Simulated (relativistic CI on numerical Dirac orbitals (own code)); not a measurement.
## Sensitivity of the levels of Fm79+ to α and to the nuclear radius

Calculated at this level of theory: Dirac-Coulomb-Breit CI, separate exchange-only KLI orbitals for each configuration, derivatives by finite differences, unscaled Slater integrals, QED left out (own radial code, finite nucleus).

Configuration list (outside the closed core [Ne]): 3s²3p⁶3d³, 3s²3p⁵3d⁴, 3s3p⁶3d⁴, 3p⁶3d⁵, 3s²3p⁶3d²4s, 3s²3p⁶3d²4p, 3s²3p⁶3d²4d, 3s²3p⁵3d³4s. Levels of other configurations are missing.

With x = (α/α₀)² − 1 an excitation energy changes as ω = ω₀ + qx; K = 2q/ω₀ is the relative enhancement. Terms are leading LS components, so labels can repeat. The field-shift factor is F = δν/δ⟨r²⟩ for the transition from the lowest level.

Lowest level 3s²3p⁶3d³ ²D3/2.

```tsv
Level	ω₀ (cm⁻¹)	q (cm⁻¹)	K	F (GHz/fm²)
3s²3p⁶3d³ ⁴F5/2	2327696	2.532e+06	2.18	293
3s²3p⁶3d³ ⁴P3/2	2399720	2.535e+06	2.11	293
3s²3p⁶3d³ ²H9/2	2423096	2.493e+06	2.06	294
3s²3p⁶3d³ ²G7/2	2443111	2.512e+06	2.06	293
3s²3p⁶3d³ ⁴P1/2	2464692	2.53e+06	2.05	292
3s²3p⁶3d³ ²D5/2	2773135	2.558e+06	1.84	301
3s²3p⁵3d⁴ ²P°3/2	3515852	402400	0.229	250
3s²3p⁶3d³ ⁴F7/2	4752153	5.061e+06	2.13	587
3s²3p⁶3d³ ⁴F9/2	4804711	5.046e+06	2.1	589
3s²3p⁶3d³ ⁴P3/2	4885694	5.082e+06	2.08	587
3s²3p⁶3d³ ²H11/2	4903889	5.025e+06	2.05	592
3s²3p⁶3d³ ²P1/2	4920087	5.076e+06	2.06	587
3s²3p⁶3d³ ⁴P5/2	4922275	5.069e+06	2.06	584
3s²3p⁶3d³ ²F7/2	5029672	5.052e+06	2.01	589
3s²3p⁶3d³ ²F5/2	5051667	5.08e+06	2.01	588
3s²3p⁶3d³ ²D3/2	5313675	5.097e+06	1.92	598
3s²3p⁵3d⁴ ⁴D°5/2	5765336	2.923e+06	1.01	541
3s²3p⁵3d⁴ ⁴P°1/2	5857257	2.922e+06	0.998	535
3s²3p⁵3d⁴ ²D°3/2	5865182	2.918e+06	0.995	541
3s²3p⁵3d⁴ ⁴F°9/2	5875872	2.887e+06	0.983	542
3s²3p⁵3d⁴ ²F°7/2	5886469	2.899e+06	0.985	542
3s²3p⁵3d⁴ ²H°11/2	5904036	2.856e+06	0.968	541
3s²3p⁵3d⁴ ²F°7/2	5962048	2.904e+06	0.974	545
```

At this charge energies of transitions that change n are usually good to better than 1 %, and those within a shell (Δn = 0) to a few per cent.
